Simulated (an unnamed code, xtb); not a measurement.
Ligand exchange: C2H4AlCl + SnH3F → C2H4AlF + SnH3Cl

Gas-phase species: C2H4AlCl `C=[CH][AlH][Cl]`, singlet; SnH3F `[F][SnH3]`, singlet; C2H4AlF `C=[CH][AlH][F]`, singlet; SnH3Cl `[Cl][SnH3]`, singlet. The partners trade Cl for F: Al–Cl and Sn–F bonds give way to Al–F and Sn–Cl.

Shapes, held fixed at every level: PBE0-D4/def2-TZVP. Flexible molecules stand in one conformer, not always the lowest. Programs: unnamed code, xtb 6.7.1. The zero-point and thermal change to 298 K, harmonic and unscaled (PBE0-D4/def2-TZVP), is +0.5 kJ/mol.

| level | kind | ΔH(298 K) (kJ/mol) | less CCSD(T)/def2-TZVPP |
| --- | --- | --- | --- |
| GFN1-xTB | semi-empirical | -34.5 | +24.8 |
| HF/def2-SVP | Hartree–Fock | -59.7 | -0.4 |
| B3LYP-D4/def2-TZVPP | global hybrid | -56.8 | +2.5 |
| PBE0-D4/def2-TZVPP | global hybrid | -55.8 | +3.5 |
| r2SCAN0-D4/def2-TZVPP | global hybrid | -57.4 | +1.9 |
| wB97M-V/def2-TZVPP | range-separated hybrid | -56.4 | +2.9 |
| B2PLYP/def2-TZVPP | double hybrid | -58.8 | +0.5 |
| CCSD/def2-SVP | coupled cluster or CI | -56.4 | +2.9 |
| CCSD(T)/def2-TZVPP | coupled cluster or CI | -59.3 | 0.0 |

The highest level, CCSD(T)/def2-TZVPP, gives ΔH(298 K) = -59.3 kJ/mol; the levels span -59.7 to -34.5. The column of differences is taken from that level and isn't an error. No measured value is set beside it here. For atoms past krypton def2 sets carry core potentials with scalar relativity. Outer-core shells of Sn are correlated, in sets that cover them unevenly.

Timing: wall time, on various AMD EPYC, Arm Neoverse and Intel Xeon processors (where recorded). For example: PBE0-D4/def2-TZVP vibrational analysis in the unnamed code (4 runs, 5 to 8 atoms), 15 s to 2.1 min each on 2 threads. Each time covers all that its run computed. Some hosts were shared, so the times are rough. The unnamed code was a development build.
